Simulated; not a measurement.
Rg I, 111 electrons, occupied as [Rn] 5f14 6d10 7s1 (a chosen configuration; the ground configuration is not known).

Method: Dirac Kohn-Sham, SOGGA, spin-unpolarised, spherical densities, point nucleus; computed with a radial shooting solver on a logarithmic mesh with Libxc functionals.

Energy parts (hartree):
| part | energy |
|---|---|
| total | -46334.9406 |
| kinetic | 67011.5855 |
| electron-nucleus | -129224.5264 |
| Hartree | 16559.5659 |
| exchange-correlation | -681.5657 |

Orbitals (lengths in bohr, moments of r in powers of bohr):
| orbital | occ. | eigenvalue (hartree) | <r^2> | <r^4> | small-component weight |
|---|---|---|---|---|---|
| 1s1/2 | 2 | -6912.628 | 0.0001433 | 6.456e-08 | 2.04e-01 |
| 2s1/2 | 2 | -1398.354 | 0.002044 | 7.808e-06 | 5.02e-02 |
| 2p1/2 | 2 | -1353.639 | 0.001332 | 4.154e-06 | 5.03e-02 |
| 2p3/2 | 4 | -973.2553 | 0.002485 | 0.00001223 | 3.81e-02 |
| 3s1/2 | 2 | -373.0665 | 0.01354 | 0.0002826 | 1.76e-02 |
| 3p1/2 | 2 | -353.3456 | 0.01191 | 0.0002312 | 1.75e-02 |
| 3p3/2 | 4 | -261.5267 | 0.01791 | 0.0005033 | 1.39e-02 |
| 3d3/2 | 4 | -233.8791 | 0.01312 | 0.0003033 | 1.38e-02 |
| 3d5/2 | 6 | -218.1097 | 0.01463 | 0.0003692 | 1.30e-02 |
| 4s1/2 | 2 | -105.6864 | 0.06105 | 0.005337 | 6.82e-03 |
| 4p1/2 | 2 | -96.46916 | 0.05960 | 0.005206 | 6.70e-03 |
| 4p3/2 | 4 | -70.41531 | 0.08391 | 0.01017 | 5.30e-03 |
| 4d3/2 | 4 | -57.01953 | 0.07977 | 0.009669 | 5.07e-03 |
| 4d5/2 | 6 | -52.79957 | 0.08668 | 0.01136 | 4.78e-03 |
| 4f5/2 | 6 | -35.20226 | 0.07451 | 0.009379 | 4.43e-03 |
| 4f7/2 | 8 | -33.96605 | 0.07755 | 0.01011 | 4.31e-03 |
| 5s1/2 | 2 | -26.94406 | 0.2373 | 0.07819 | 2.56e-03 |
| 5p1/2 | 2 | -22.93473 | 0.2479 | 0.08664 | 2.44e-03 |
| 5p3/2 | 4 | -15.53319 | 0.3463 | 0.1690 | 1.87e-03 |
| 5d3/2 | 4 | -9.96484 | 0.3932 | 0.2268 | 1.63e-03 |
| 5d5/2 | 6 | -8.91932 | 0.4284 | 0.2696 | 1.52e-03 |
| 6s1/2 | 2 | -4.63900 | 1.006 | 1.424 | 7.44e-04 |
| 6p1/2 | 2 | -3.24430 | 1.169 | 1.973 | 6.42e-04 |
| 5f5/2 | 6 | -2.39700 | 0.6110 | 0.6341 | 1.08e-03 |
| 5f7/2 | 8 | -2.18318 | 0.6421 | 0.7047 | 1.04e-03 |
| 6p3/2 | 4 | -1.76449 | 1.803 | 4.812 | 4.21e-04 |
| 7s1/2 | 1 | -0.31210 | 7.404 | 88.30 | 9.75e-05 |
| 6d3/2 | 4 | -0.29676 | 3.648 | 24.81 | 2.18e-04 |
| 6d5/2 | 6 | -0.19659 | 4.502 | 40.35 | 1.80e-04 |
| 7p1/2 | 0 | -0.08298 | 14.80 | 418.6 | 4.77e-05 |

The highest occupied level is 6d5/2 at -5.349 eV. The density falls to 0.001 e/bohr^3 at r = 4.36 bohr. Summed over all electrons, <r^2> = 78.63 bohr^2, which gives a Langevin (diamagnetic) susceptibility term of -62.3 x 10^-6 cm^3/mol.

Cost: the run behind this took 0.28 s of wall time on one thread (processor not recorded).
